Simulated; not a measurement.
Consider the ligand exchange at a B–C bond: `BC(F)BC` + `CC(N)=O` → `BNC(C)=O` + `CBCF`.

Calculated with an electronic-structure code (gas phase, PBE0-D4/def2-TZVP geometries, no zero-point term in ΔE). CBS: MP2 limit from def2 TZ/QZ plus the TZ coupled-cluster correction, frozen cores. DFT in def2-TZVPP. Each species was taken in one conformer, which may not be the lowest.

```
             level  ΔE (kJ/mol)
              PBE0        -93.8
SCS-MP2/def2-TZVPP       -106.1
```

Problem. What does CCSD(T)/CBS give? (Best estimate.)

Solution. Computed: -101.1 kJ/mol. The listed levels differ from it by 7.3, -5.0 kJ/mol.

Largest T1 diagnostic among the species: 0.015.

From PBE to PBE0 (25 % exact exchange), in def2-TZVPP and without D4, ΔE moves by −3.2 kJ/mol. In def2-TZVPP, CCSD(T) changes the Hartree–Fock value by +5.2 kJ/mol (the triples alone add +0.6 kJ/mol) and MP2 changes it by +6.1 kJ/mol.

CCSD(T)/CBS has its own doubt, a few kJ/mol and more with outer-core shells, so smaller differences from it don't rank the levels.

Wall-clock times of runs on species here (9 to 12 atoms): PBE0-D4/def2-TZVPP single point (4 runs), 1.5 to 2.9 s each; PBE0-D4/def2-TZVP vibrational analysis (2 runs), 54 to 92 s each. They ran on 2 to 4 threads of various Arm Neoverse and Intel Xeon processors. The hosts were shared, so the times are rough. The program was a development build.
